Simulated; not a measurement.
Rn2+, 84 electrons, occupied as [Hg] 6p4. Method: Dirac Kohn-Sham, RPBE, spin-unpolarised, spherical densities, finite nucleus; open shells fill j = l - 1/2 first; Fermi nuclear charge, rms radius 5.6915 fm; computed with a radial shooting solver on a logarithmic mesh with Libxc functionals.

Normalised radial functions P(r) = r R(r) (large component), r in bohr:

| r | 5d3/2 | 6p3/2 |
|---|---|---|
| 0.001946 | 0.0002 | 0.0027 |
| 0.002265 | 0.0003 | 0.0035 |
| 0.002616 | 0.0004 | 0.0045 |
| 0.003046 | 0.0005 | 0.0059 |
| 0.003545 | 0.0007 | 0.0077 |
| 0.004128 | 0.0011 | 0.0101 |
| 0.004767 | 0.0015 | 0.0129 |
| 0.005549 | 0.0021 | 0.0166 |
| 0.00646 | 0.0031 | 0.0212 |
| 0.007521 | 0.0044 | 0.0270 |
| 0.008686 | 0.0063 | 0.0337 |
| 0.01011 | 0.0090 | 0.0422 |
| 0.01177 | 0.0129 | 0.0521 |
| 0.0137 | 0.0185 | 0.0636 |
| 0.01583 | 0.0258 | 0.0756 |
| 0.01842 | 0.0365 | 0.0891 |
| 0.02145 | 0.0511 | 0.1025 |
| 0.02497 | 0.0707 | 0.1146 |
| 0.02884 | 0.0950 | 0.1229 |
| 0.03357 | 0.1277 | 0.1263 |
| 0.03908 | 0.1681 | 0.1212 |
| 0.0455 | 0.2160 | 0.1050 |
| 0.05255 | 0.2665 | 0.0774 |
| 0.06117 | 0.3212 | 0.0349 |
| 0.07121 | 0.3702 | -0.0189 |
| 0.0829 | 0.4031 | -0.0782 |
| 0.09574 | 0.4077 | -0.1300 |
| 0.1115 | 0.3711 | -0.1672 |
| 0.1298 | 0.2812 | -0.1728 |
| 0.1511 | 0.1347 | -0.1366 |
| 0.1745 | -0.0471 | -0.0630 |
| 0.2031 | -0.2593 | 0.0440 |
| 0.2364 | -0.4514 | 0.1545 |
| 0.2752 | -0.5735 | 0.2330 |
| 0.3179 | -0.5838 | 0.2473 |
| 0.3701 | -0.4600 | 0.1823 |
| 0.4308 | -0.2046 | 0.0433 |
| 0.5015 | 0.1415 | -0.1334 |
| 0.5792 | 0.4938 | -0.2864 |
| 0.6743 | 0.8209 | -0.3789 |
| 0.785 | 1.0409 | -0.3622 |
| 0.9139 | 1.1198 | -0.2283 |
| 1.055 | 1.0674 | -0.0173 |
| 1.229 | 0.9115 | 0.2454 |
| 1.43 | 0.7028 | 0.4922 |
| 1.665 | 0.4904 | 0.6744 |
| 1.923 | 0.3171 | 0.7604 |
| 2.239 | 0.1796 | 0.7531 |
| 2.606 | 0.0897 | 0.6599 |
| 3.034 | 0.0388 | 0.5149 |
| 3.504 | 0.0152 | 0.3678 |
| 4.079 | 0.0047 | 0.2315 |
| 4.749 | 0.0012 | 0.1269 |
| 5.529 | 0.0002 | 0.0589 |
| 6.385 | 0.0000 | 0.0241 |
| 7.433 | 0.0000 | 0.0077 |

5d3/2: eigenvalue -67.866 eV, 2 radial nodes at r = 0.168, 0.473 bohr, <r> = 1.05 bohr, 90 % of the charge inside 1.56 bohr. 6p3/2: eigenvalue -23.420 eV, 4 radial nodes at r = 0.0677, 0.191, 0.448, 1.07 bohr, <r> = 2.33 bohr, 90 % of the charge inside 3.37 bohr.

Timing: the run behind this needed 0.19 s on one thread (processor not recorded).
